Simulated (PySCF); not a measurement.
Spectrum to structure. Method used: PySCF 2.14.0, density-fitted response routines, TDDFT PBE0/def2-SVPD, vertical, gas phase, core orbitals frozen in the response. Geometries: GFN2-xTB, one conformer each.

| state | ν̃ (cm⁻¹) | f | main configurations (H = HOMO, L = LUMO) |
| --- | --- | --- | --- |
| S1 | 35080 | 0.0025 | H→L (67%), H-1→L (22%) |
| S2 | 42260 | 0.032 | H-1→L (69%), H→L (28%) |
| S3 | 48860 | 0.012 | H→L+1 (83%) |
| S4 | 51080 | 0.0033 | H-2→L (60%), H-3→L (23%) |
| S5 | 52730 | 0.0099 | H-1→L+1 (35%), H-3→L (26%), H-2→L (23%) |
| S6 | 53210 | 0.0098 | H-1→L+1 (50%), H-3→L (35%), H-2→L (8%) |
| S7 | 54980 | 0.036 | H→L+2 (74%) |
| S8 | 57730 | 0.0050 | H-4→L (70%), H→L+3 (18%) |

Triplets computed (Tamm–Dancoff): 3.81, 4.69, 5.68 eV.

Question: Which candidate is it?
A. `c1(O)ccc(cc1)O`
B. `CO[SiH2]C/C=C\Cl`
C. `C1[SiH](C(=O)C)CN1`
D. `N#C[C@@]([SiH3])(C=O)O[SiH3]`

Answer: D. Its S1 lies at 4.35 eV; the nearest of the others has S1 at 4.73 eV. S1 is HOMO→LUMO (67%), HOMO-1→LUMO (22%). Löwdin shares by element: HOMO oxygen 39%, carbon 12% or more, silicon 9% or more (atoms not listed hold the other 40%); LUMO carbon 45% or more, oxygen 30% or more, silicon 9% or more (atoms not listed hold the other 16%). At the same level the other candidates give, for their lowest levels:
- `CC(=O)[SiH]1CNC1`: 3.39 eV (f 0.001); 4.30 eV (f 0.000); 5.90 eV (f 0.003); 6.00 eV (f 0.029); 6.07 eV (f 0.073); T1 2.70 eV; HOMO -6.67, LUMO -1.35 eV
- `Oc1ccc(O)cc1`: 4.73 eV (f 0.058); 5.45 eV (f 0.000); 5.57 eV (f 0.000); 5.81 eV (f 0.096); 6.38 eV (f 0.000); T1 3.67 eV; HOMO -6.05, LUMO -0.41 eV
- `CO[SiH2]C/C=C\Cl`: 6.20 eV (f 0.097); 6.40 eV (f 0.003); 6.48 eV (f 0.247); 6.79 eV (f 0.005); 6.97 eV (f 0.000); T1 4.09 eV; HOMO -6.98, LUMO -0.08 eV

The values belong to the conformer `[N:1]#[C:2][C@@:3]([SiH3:4])([CH:5]=[O:6])[O:7][SiH3:8]`: C2–C3–C5–O6 140°, C2–C3–O7–Si8 -128°.

Run times: 4 timed runs behind this (TDDFT PBE0/def2-SVPD; inputs of 14 to 16 atoms) took 64 to 99 s of wall time each, on one thread of AMD EPYC or Arm Neoverse N1. The hosts were shared with other jobs.
